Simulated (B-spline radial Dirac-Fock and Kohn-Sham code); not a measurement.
Model: multi-electron Dirac-Fock with separately optimised hole states, Breit and Lamb-shift corrections added in first order. Program: a B-spline atomic structure program. No correlation.

Question: An atom or ion in its tabulated ground configuration has these computed binding energies (the last is its least bound level). Which is it?

```
level  binding energy (eV)
   2s              32623.2
2p1/2              31741.5
2p3/2              26203.3
   3s              12288.0
3p1/2              11912.6
3p3/2              10493.2
   3d               9835.1
```

Answer: Es⁷⁵⁺: Z = 99 with 24 electrons, [Ar] 3d6.

Question: An atom or ion in its tabulated ground configuration has these computed binding energies (the last is its least bound level). Which is it?

```
level  binding energy (eV)
    K              87261.5
   L1              20455.8
   L2              19923.9
   L3              18041.5
```

Answer: Au⁶⁹⁺: Z = 79 with 10 electrons, [He] 2s2 2p6. The hydrogen-like estimate √(E/Ry) = 80.1 for the K level lies 1.1 above Z (screening lowers it, relativity raises it); the outermost level, at 18041.5 eV, fixes the charge.
